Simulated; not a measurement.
Polarisability of neutral plutonium, [Rn] 5f6 7s2, at imaginary frequency. Method: scalar-relativistic Kohn-Sham, LDA (Slater exchange, Perdew-Wang correlation), spin-polarised, spherical densities, finite nucleus; open shells are filled with parallel spins first (spin-orbit coupling, left out, can overturn this in heavy ions); Fermi nuclear charge, rms radius 5.8948 fm; computed with a radial shooting solver on a logarithmic mesh with Libxc functionals. Response by self-consistent Sternheimer equations with the Hartree and adiabatic LDA kernel, the relativistic mass of each level held fixed and spin-orbit coupling left out.

| w (hartree) | alpha1(iw) (bohr^3) |
|---|---|
| 0.00266 | 142.1 |
| 0.0143 | 140.5 |
| 0.0360 | 132.2 |
| 0.0697 | 111.6 |
| 0.118 | 81.49 |
| 0.186 | 53.00 |
| 0.280 | 32.97 |
| 0.413 | 20.74 |
| 0.605 | 13.41 |
| 0.892 | 8.690 |
| 1.35 | 5.383 |
| 2.12 | 3.025 |
| 3.59 | 1.455 |
| 6.94 | 0.5340 |
| 17.5 | 0.1178 |

Static values: alpha1 = 142.1 bohr^3 (21.06 angstrom^3; uncoupled 302.5). Recommended static value: 132 bohr^3 (Schwerdtfeger and Nagle, 2023 table).

The calculation behind this needed 5.4 s of wall time on one thread (processor not recorded).
